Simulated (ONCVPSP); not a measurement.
# Configuration tests for francium (Fr) (ONCV)

- Element: Fr (Z = 87)
- Generator: ONCVPSP 4.0.1
- Type: optimised norm-conserving Vanderbilt (ONCV)
- Functional: PW91
- Relativity: scalar-relativistic
- Frozen core: [Xe] 4f14 5d10
- Valence charge: 9
- Reference configuration: 6s2 6p6 (charge +1)
- Partial waves: 6s: rc 2.85 bohr, ncon 3, nbas 6, qcut 4.7 1/bohr, 2 projectors, debl 1.2 Ha; 6p: rc 2.40 bohr, ncon 4, nbas 7, qcut 3.8 1/bohr, 2 projectors, debl 3.5 Ha; d scattering state at 0.02 Ha: rc 2.85 bohr, ncon 3, nbas 8, qcut 3.2 1/bohr, 2 projectors, debl 0.8 Ha; f scattering state at 0.16 Ha: rc 2.40 bohr, ncon 4, nbas 7, qcut 4.7 1/bohr, local
- Local potential: the f channel
- Core correction: Teter function, fcfact 2.25, rcfact 1.1

In the s channel the program set the typed energies aside and used -1.243, 0.050 Ha. In the d channel the program set the typed energies aside and used 0.050, 0.850 Ha.

Energies are relative to the spin-unpolarised reference configuration 6s2 6p6; without spin polarisation the order of configurations can differ from experiment.

```csv
valence configuration,charge,ΔE all-electron (eV),error AE − PS (meV)
6s2 6p6 7s1,0,-4.065,+0.4
6s2 6p6 7s0.5,+0.5,-2.533,+0.2
6s2 6p6 7p1,0,-2.463,-4.6
6s2 6p6 6d0.5 7s0.5,0,-3.104,-0.4
```

Levels in the configuration 6s2 6p6 6d0.5 7s0.5:

| level | all-electron (eV) | pseudo (eV) |
| --- | --- | --- |
| 6s | -28.870 | -28.869 |
| 6p | -12.598 | -12.597 |
| 6d | -0.442 | -0.442 |
| 7s | -2.370 | -2.370 |

Note: ghosts flagged at negative energy: s at -238.2 eV; GHOST(+) flagged for p at 176.4 eV, p at 473.7 eV. A true bound ghost makes a file unfit for plane-wave use.

The ONCVPSP run behind this took 4.3 s on one thread (processor not recorded).
